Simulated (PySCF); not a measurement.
## Two-component Hartree-Fock for Np⁵⁴⁺ (neptunium, charge +54)

Start: [Kr] 4d3; 4d3/2 filled at m_j = -1/2, +1/2, +3/2. Calculated with PySCF 2.14 in an even-tempered Gaussian basis (16 s from 8.6 bohr⁻², ratio 2.8; 14 p from 11 bohr⁻², ratio 2.8; 9 d from 11 bohr⁻², ratio 2.8; 3 f from 42 bohr⁻², ratio 3): generalised Hartree-Fock with the X2C-1e Hamiltonian and a Gaussian nucleus; one run each with spin-orbit coupling (SO) switched off, then screened by Boettger's factors.

```csv
spinor shell,electrons,"ε, spin-free (eV)","ε, screened SO (eV)",weight of nominal j (screened SO),"rms radius, screened SO (bohr)"
1s1/2,2,-122353.7,-122263.8,1.000,0.0150
2s1/2,2,-25521.1,-25489.6,1.000,0.0609
2p1/2,2,-21689.6,-24677.0,1.000,0.0509
2p3/2,4,-21689.6,-20627.4,1.000,0.0606
3s1/2,2,-8630.1,-8617.6,1.000,0.154
3p1/2,2,-7543.8,-8256.4,1.000,0.146
3p3/2,4,-7543.8,-7278.6,1.000,0.164
3d3/2,4,-6614.6,-6731.1,1.000,0.142
3d5/2,6,-6614.6,-6525.6,1.000,0.146
4s1/2,2,-3968.6,-3963.7,1.000,0.322
4p1/2,2,-3572.2,-3815.8,1.000,0.315
4p3/2,4,-3572.2,-3479.3,1.000,0.345
4d3/2,3,-3229.4,-3260.5,0.999,0.326
```

```json
{"quantity": "E (hartree)", "spin-free": "-26525.26892", "screened SO": "-26620.76518"}
{"quantity": "M_J", "spin-free": "3/2", "screened SO": "3/2"}
{"quantity": "⟨J²⟩", "spin-free": "6.750", "screened SO": "3.754"}
{"quantity": "⟨L²⟩", "spin-free": "12.000", "screened SO": "7.647"}
{"quantity": "⟨S²⟩", "spin-free": "3.750", "screened SO": "2.222"}
```

Each row is a mean over spinors that exchange with the open shell spreads.

Breit and QED terms are absent; they matter most for the inner s and p1/2 levels.

Densities and radii are taken from the X2C orbitals without a picture-change correction, which distorts them close to the nucleus.

Without spin-orbit coupling the j labels of p, d and f shells carry no meaning; the spin-free column gives the mean over the occupied spinors of each nl shell, and its ⟨J²⟩ belongs to a mixture of degenerate components.

Run times: of two timed runs behind this, the shorter took 6 s of wall time and the longer 16 s, on one thread of Arm Neoverse V2. The hosts were shared with other jobs. Work shared with other runs, such as the integrals, isn't counted.
